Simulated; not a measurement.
All-electron atom: Tl2+ in [Xe] 4f14 5d10 6s1. Method: Dirac Kohn-Sham, PBE, spin-unpolarised, spherical densities, finite nucleus; Fermi nuclear charge, rms radius 5.4759 fm; computed with a radial shooting solver on a logarithmic mesh with Libxc functionals.

X-ray form factor f0, the Fourier transform of the density (f0(0) = 79):

sin(theta)/lambda (1/angstrom),f0 (electrons)
0.05,78.201
0.1,75.970
0.15,72.716
0.2,68.910
0.25,64.943
0.3,61.070
0.4,54.074
0.5,48.240
0.6,43.401
0.8,35.727
1,29.680
1.25,23.808
1.5,19.680
2,15.141

Timing: the run behind this took 0.22 s of wall time on one thread (processor not recorded).
